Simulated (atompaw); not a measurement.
Cutoff test, Ti, PAW (atompaw)

atompaw 4.2.0.5 input, output lines left out:

```
Ti 22
GGA-PBE scalarrelativistic loggrid 1500 logderivrange -7 5 301
4 4 3 0 0 0
4 0 1.5
4 1 0.5
3 2 2
0 0 0
c
c
v
v
c
v
v
v
2
2.35 1.80 1.95 2.10
n
n
y
0.8
n
custom rrkj gramschmidtortho besselshape
3 0 troulliermartins
1.30
2.35
1.65
2.35
2.35
2.35
```

The pseudo-atom Hamiltonian at the reference potential is diagonalised in spherical Bessel functions j_l(qr) that vanish at 20 bohr, with q² up to the cutoff. All-electron valence levels (Ry): 3s -4.6540, 4s -0.3576, 3p -2.9067, 4p -0.1314, 3d -0.3595.

How do the lowest levels (Ry) of each channel move with the cutoff, and are there ghosts?

```
cutoff (Ry)     s #1     s #2     s #3     p #1     p #2     d #1    d #2    f #1  Σ f·Δε (mRy)
          8  -3.9174  -0.3574  -0.0154  -1.0317  -0.1282  -0.3015  0.0358  0.0900       12841.1
         12  -4.4836  -0.3575  -0.0154  -2.4931  -0.1313  -0.3499  0.0344  0.0900        2841.4
         18  -4.6264  -0.3576  -0.0154  -2.8468  -0.1314  -0.3591  0.0337  0.0900         415.2
         25  -4.6485  -0.3576  -0.0154  -2.9024  -0.1314  -0.3593  0.0334  0.0900          36.9
         35  -4.6536  -0.3576  -0.0154  -2.9061  -0.1314  -0.3595  0.0333  0.0900           4.4
         45  -4.6537  -0.3576  -0.0154  -2.9065  -0.1314  -0.3595  0.0333  0.0900           1.8
         55  -4.6538  -0.3576  -0.0154  -2.9066  -0.1314  -0.3595  0.0333  0.0900           0.6
         70  -4.6539  -0.3576  -0.0154  -2.9066  -0.1314  -0.3595  0.0333  0.0900           0.4
        400  -4.6539  -0.3576  -0.0154  -2.9067  -0.1314  -0.3595  0.0333  0.0900           0.0
```

Result: no extra level below or beside the all-electron valence levels (s, p, d, f tested); 10 mRy is reached at 30 Ry and 1 mRy at 55 Ry.

Run time: the atompaw run behind this took 3.2 s of wall time on one thread (processor not recorded).
